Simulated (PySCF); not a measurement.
Species: C₆H₁₃As.
SMILES with atom numbers: `[CH3:1][C@@H:2]1[CH2:3][CH2:4][As:5]([CH3:6])[CH2:7]1` (hydrogens: H8, H9, H10 on C1; H11 on C2; H12, H13 on C3; H14, H15 on C4; H16, H17, H18 on C6; H19, H20 on C7)

Computed with TDDFT PBE0/def2-SVPD, vertical, gas phase, core orbitals frozen in the response in PySCF 2.14.0, density-fitted response routines. One conformer (not necessarily the lowest) at the PBE0-D3(BJ)/def2-SVP geometry, without solvent, vibrations or thermal averaging. Relativistic effects, spin–orbit coupling among them, are left out although an element past zinc is present.

```tsv
state	E (eV)	λ (nm)	ν̃ (cm⁻¹)	f	main configurations (H = HOMO, L = LUMO)
S1	6.06	204.5	48900	0.017	H→L (69%), H→L+1 (28%)
S2	6.10	203.1	49230	0.077	H→L+1 (67%), H→L (29%)
S3	6.22	199.3	50180	0.094	H→L+2 (95%)
S4	6.72	184.6	54160	0.070	H→L+3 (94%)
S5	7.13	173.9	57510	0.043	H→L+5 (69%), H→L+6 (22%)
S6	7.20	172.3	58050	0.027	H→L+4 (82%)
S7	7.34	168.9	59220	0.080	H→L+6 (68%), H→L+5 (17%)
S8	7.71	160.8	62190	0.017	H→L+7 (86%)
S9	7.74	160.2	62410	0.014	H-1→L+1 (46%), H-1→L (22%), H-2→L+2 (9%)
S10	7.77	159.6	62670	0.0020	H→L+8 (86%)
```

Triplets, Tamm–Dancoff:

```csv
state,E (eV),λ (nm),"main configurations (H = HOMO, L = LUMO)"
T1,5.07,244.5,"H→L+2 (56%), H→L+1 (30%)"
T2,5.23,237.1,"H→L+1 (52%), H→L+2 (26%), H→L+4 (10%)"
T3,5.99,206.8,H→L (89%)
T4,6.49,190.9,"H→L+3 (72%), H→L+6 (17%)"
```

The lowest singlet comes at 204 nm (585 kJ/mol) in the ultraviolet; it is weak; its leading configuration is HOMO→LUMO (69%). The strongest level in the table is S3 at 6.22 eV (199 nm, f = 0.094). Löwdin shares by element: HOMO arsenic 59%, carbon 27% or more; LUMO carbon 26% or more, hydrogen 7% or more (atoms not listed hold the other 68%). Orbital energies (eV): HOMO-3 -9.08, HOMO-2 -8.45, HOMO-1 -8.22, HOMO -6.41, LUMO 0.63, LUMO+1 0.76, LUMO+2 0.87. Of the 10 states listed, 9 reach f = 0.01 and none stays under 0.0005. The listed states span 1.71 eV, and the widest gap between neighbours is 0.49 eV (S3 to S4). All these states lie below the vertical ionisation energy of 8.29 eV (ΔSCF). Singlets were solved by full linear response, triplets in the Tamm–Dancoff approximation.

On Arm Neoverse N1, one thread, shared host with 64 logical CPUs at a one-minute load of 59, this took 4.1 min wall and 1.1 GiB of memory at its peak.
